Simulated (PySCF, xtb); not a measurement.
**Isomers of CH3AlF2 in order of energy**

3 gas-phase structures of CH3AlF2, found in a search over its isomers (lower ones may exist). Each was relaxed with GFN2-xTB; where two conformers were screened, the lower at r2SCAN-D4/def2-SVP is listed:

A. `[CH3][Al]([F])[F]`, a singlet
B. `F[CH2][AlH][F]`, a singlet
C. a singlet given by its coordinates

C (Å):

```xyz
7

C    -0.4444    1.1378    0.6938
Al   -0.3348   -0.5692   -0.3166
F     0.9371    0.5280    0.5678
F    -0.2176   -0.6172   -1.9567
H    -0.5864    1.2033    1.7723
H    -0.4086   -1.8816    0.4178
H    -0.3135    2.1422    0.2853
```

Close contacts (Å): C1–Al2 1.99, C1–F3 1.52, Al2–F3 1.90, Al2–F4 1.64, C1–H5 1.09, C1–H7 1.09, Al2–H6 1.51.

Question: Make a reasoned guess at their ranking by r2SCAN-D4/def2-SVP single-point energy.

Answer: Calculated order at r2SCAN-D4/def2-SVP: A (0.0), C (299.2), B (323.6) kJ/mol.

Energies above the lowest of each column, in kJ/mol; the last columns are at PBE0-D3(BJ)/def2-SVP geometries:

```tsv
structure	GFN2-xTB	HF/STO-3G	r2SCAN-D4/def2-SVP	PBE0-D3(BJ)/def2-SVP	CCSD(T)/def2-SVP + ΔMP2/def2-TZVPP
A	0.0	0.0	0.0	0.0	0.0
C	227.3	201.8	299.2	292.9	309.4
B	249.6	207.6	323.6	298.4	319.1
```

Every level run on A puts it lowest or level with the lowest. Flexible structures stand in one conformer each, not always the lowest. A keeps a small imaginary mode. Frequencies (GFN2-xTB) were run for A, C alone. ΔMP2 is the change of the MP2 energy from the smaller to the larger basis.

Programs: PySCF 2.14.0, xtb 6.7.1.

Wall time of the runs with 7 atoms in the input: PySCF (15 runs), 0.81 to 52 s each. They ran on 2 threads of Intel Xeon at 2.7 GHz. The hosts were shared with other jobs.
